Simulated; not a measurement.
Question: All-electron atom: Ts I in [Rn] 5f14 6d10 7s2 7p5 (a chosen configuration; the ground configuration is not known). All-electron calculation, Dirac Kohn-Sham, LDA (Slater exchange, Perdew-Wang correlation), spin-unpolarised, spherical densities, point nucleus; open shells fill j = l - 1/2 first. Program: a radial shooting solver on a logarithmic mesh with Libxc functionals.

Spin-orbit splittings of the eigenvalues, e(l+1/2) - e(l-1/2), with zeta = 2 splitting/(2l+1) and mean radii in bohr:

shell  occ.  splitting (eV)  zeta (eV)  <r> j=l-1/2  <r> j=l+1/2
2p        6           14170       9444      0.02789      0.04239
3p        6               ?          ?      0.09006       0.1160
3d       10           547.0      218.8      0.09855       0.1053
4p        6            1001      667.2       0.2056       0.2524
4d       10           150.7      60.30       0.2432       0.2551
4f       14           45.01      12.86       0.2338       0.2393
5p        6           297.3      198.2       0.4180       0.5075
5d       10           39.96      15.98       0.5310       0.5560
5f       14           9.145      2.613       0.6205       0.6351
6p        6           69.57      46.38       0.8651        1.082
6d       10           6.256      2.502        1.311        1.400
7p        5           7.689      5.126        2.212        3.180

Estimate the 3p splitting.

Answer: 3458 eV (zeta = 2306 eV).

The run behind this took 0.26 s (wall time) on one thread (processor not recorded).
